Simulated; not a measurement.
Cost and result up the ladder for Cd(CN)2 (CdC2N2) (5 atoms). The state is a singlet with charge 0. Geometry: r2SCAN-D4/def2-SVP.

```xyz
5

Cd    0.0050    0.0050   -0.0002
C    -1.1323    1.1916    1.2098
N    -1.7872    1.8652    1.9012
C     1.1369   -1.1869   -1.2101
N     1.7775   -1.8749   -1.9008
```

The program on 4 threads of Arm Neoverse V2 on a shared host. Times are rough, and most runs start from the orbitals of an earlier one. CAM-B3LYP-D4/def2-TZVP serves as the yardstick here, not as an exact answer. Differences are given only for rows in sets of like size (and for xTB, whose basis is part of the method), since another set adds its own error. Binding counts from free atoms at the same level (Cd singlet, C triplet, N quartet; other spins of the atoms weren't run), without zero-point energy or a counterpoise term.

In the def2 sets Cd takes a core potential; there is no spin–orbit coupling. B3LYP takes the VWN-RPA correlation. Correlated methods freeze 4 core orbitals; core or outer-core shells of Cd are correlated, in sets that lack core-valence functions.

Correlated methods converge slowly with the basis.

```
                            level  functions  wall time
            LDA (SPW92)/def2-TZVP        164     0.55 s
                  PBE-D4/def2-SVP         87      0.6 s
                 PBE0-D4/def2-SVP         87     0.85 s
                 PBE-D4/def2-TZVP        164        1 s
              revPBE-D4/def2-TZVP        164        1 s
                    MP2/def2-TZVP        164      1.1 s
                PBE0-D4/def2-TZVP        164      1.2 s
               B3LYP-D4/def2-TZVP        164      1.4 s
               BHLYP-D4/def2-TZVP        164      1.4 s
           CAM-B3LYP-D4/def2-TZVP        164      1.4 s
r2SCAN-D4/def2-TZVP (with forces)        164      2.3 s
             r2SCANh-D4/def2-TZVP        164      2.4 s
                 B97M-V/def2-TZVP        164      3.8 s
               CCSD(T)/def2-TZVPP        180       71 s
```

Q: Estimate what each level gives for the binding energy per atom (eV).

A: 
```
                            level  binding energy per atom (eV)  difference from CAM-B3LYP-D4/def2-TZVP (eV)
            LDA (SPW92)/def2-TZVP                          5.26                                         0.82
                  PBE-D4/def2-SVP                          4.74                                            –
                 PBE0-D4/def2-SVP                          4.49                                            –
                 PBE-D4/def2-TZVP                          4.71                                         0.27
              revPBE-D4/def2-TZVP                          4.53                                         0.08
                    MP2/def2-TZVP                          4.59                                         0.15
                PBE0-D4/def2-TZVP                          4.46                                         0.02
               B3LYP-D4/def2-TZVP                          4.41                                        -0.03
               BHLYP-D4/def2-TZVP                          4.10                                        -0.34
           CAM-B3LYP-D4/def2-TZVP                          4.44                                         0.00
r2SCAN-D4/def2-TZVP (with forces)                          4.40                                        -0.04
             r2SCANh-D4/def2-TZVP                          4.32                                        -0.12
                 B97M-V/def2-TZVP                          4.38                                        -0.07
               CCSD(T)/def2-TZVPP                          4.28                                        -0.17
```
